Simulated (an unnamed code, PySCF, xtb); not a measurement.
Energy difference R1 → P1, each structure at its B3LYP-D3(BJ)/def2-TZVP stationary point, reached from a drawn start; harmonic modes at that level show minima.
R1, C4F6 (SMILES FC(F)=C(F)C(F)=C(F)F) (charge 0, multiplicity 1):
```tsv
atom	x (Å)	y (Å)	z (Å)
F	1.5842	0.1564	1.3702
C	0.6729	1.0460	1.0418
F	0.6740	2.0730	1.8575
C	-0.1642	0.9092	0.0182
F	-1.0269	1.9158	-0.2401
C	-0.2349	-0.2354	-0.8622
F	-0.1195	0.0192	-2.1835
C	-0.4059	-1.4964	-0.4777
F	-0.4092	-2.5202	-1.2974
F	-0.5704	-1.8677	0.7732
```
P1, C4F6 (SMILES FC1=C(F)C(F)(F)C1(F)F) (charge 0, multiplicity 1):
```csv
atom,x (Å),y (Å),z (Å)
F,-1.6719,-1.7919,0.0465
C,-0.7215,-0.8921,0.0809
C,0.4779,-0.8093,0.6630
F,1.1871,-1.5945,1.4342
C,0.7809,0.5584,0.1209
F,1.8224,0.6516,-0.7319
F,0.9071,1.5512,1.0258
C,-0.6350,0.4606,-0.5664
F,-0.6158,0.4832,-1.9153
F,-1.5311,1.3828,-0.1576
```

```
level                                         reaction energy (kcal/mol)  minus MP2/CBS(cc-pVTZ, cc-pVQZ) + ΔCCSD(T)/cc-pVDZ
--------------------------------------------  --------------------------  --------------------------------------------------
GFN1-xTB                                                           -3.49                                                9.24
GFN2-xTB                                                           -0.65                                               12.08
HF/cc-pVDZ                                                        -11.47                                                1.26
HF/cc-pVTZ                                                        -12.45                                                0.28
SVWN5/def2-TZVPP                                                  -11.06                                                1.67
PBE-D3(BJ)/def2-TZVPP                                              -8.67                                                4.07
PBE-D4/def2-TZVPP                                                  -8.91                                                3.82
BLYP/def2-TZVPP                                                    -2.87                                                9.87
BLYP-D3(BJ)/def2-TZVPP                                             -2.93                                                9.80
BLYP-D4/def2-TZVPP                                                 -3.55                                                9.18
revPBE/def2-TZVPP                                                  -8.02                                                4.71
revPBE-D3(BJ)/def2-TZVPP                                           -8.17                                                4.56
revPBE-D4/def2-TZVPP                                               -9.11                                                3.62
r2SCAN-D3(BJ)/def2-TZVPP                                           -9.21                                                3.52
B97M-V/def2-TZVPP                                                  -9.63                                                3.11
B3LYP/def2-TZVPP                                                   -6.22                                                6.51
B3LYP-D3(BJ)/def2-TZVPP                                            -6.26                                                6.47
B3LYP-D4/def2-TZVPP                                                -6.67                                                6.07
PBE0/def2-TZVPP                                                   -12.21                                                0.52
PBE0-D3(BJ)/def2-TZVPP                                            -12.19                                                0.54
PBE0-D4/def2-TZVPP                                                -12.40                                                0.33
BHLYP/def2-TZVPP                                                   -9.91                                                2.82
BHLYP-D3(BJ)/def2-TZVPP                                            -9.93                                                2.80
BHLYP-D4/def2-TZVPP                                               -10.16                                                2.57
M06-2X/def2-TZVPP                                                  -9.76                                                2.97
CAM-B3LYP/def2-TZVPP                                               -8.92                                                3.81
CAM-B3LYP-D3(BJ)/def2-TZVPP                                        -8.86                                                3.88
CAM-B3LYP-D4/def2-TZVPP                                            -9.09                                                3.64
wB97X-V/def2-TZVPP                                                -13.73                                               -1.00
wB97M-V/def2-TZVPP                                                -12.02                                                0.71
B2PLYP/def2-TZVPP                                                  -9.19                                                3.55
B2PLYP-D4/def2-TZVPP                                               -9.36                                                3.38
MP2/cc-pVDZ                                                       -12.04                                                0.69
MP2/cc-pVQZ                                                       -14.07                                               -1.34
MP2/CBS(cc-pVTZ, cc-pVQZ)                                         -14.52                                               -1.78
SCS-MP2/cc-pVDZ                                                   -10.97                                                1.76
SCS-MP2/cc-pVQZ                                                   -12.93                                               -0.20
CCSD/cc-pVDZ                                                      -10.48                                                2.25
CCSD(T)/cc-pVDZ                                                   -10.25                                                2.48
MP2/CBS(cc-pVTZ, cc-pVQZ) + ΔCCSD(T)/cc-pVDZ                      -12.73                                                0.00
```

 The comparison column counts from a level with limits of its own.

P less R. No zero-point or thermal terms. One arrangement of each flexible species, with no search for the lowest.

Correlated levels freeze the cores. CBS(a, b) extrapolates the correlation energy as X⁻³ and adds the Hartree–Fock energy of set b.

Codes used: unnamed code (Gaussian basis) for Hartree–Fock, density functionals and correlated methods; PySCF for M06-2X and the D3/D4 terms; xtb for the GFN methods. No computed number here is a measurement.

The unnamed code is a quantum-chemistry and plane-wave program.
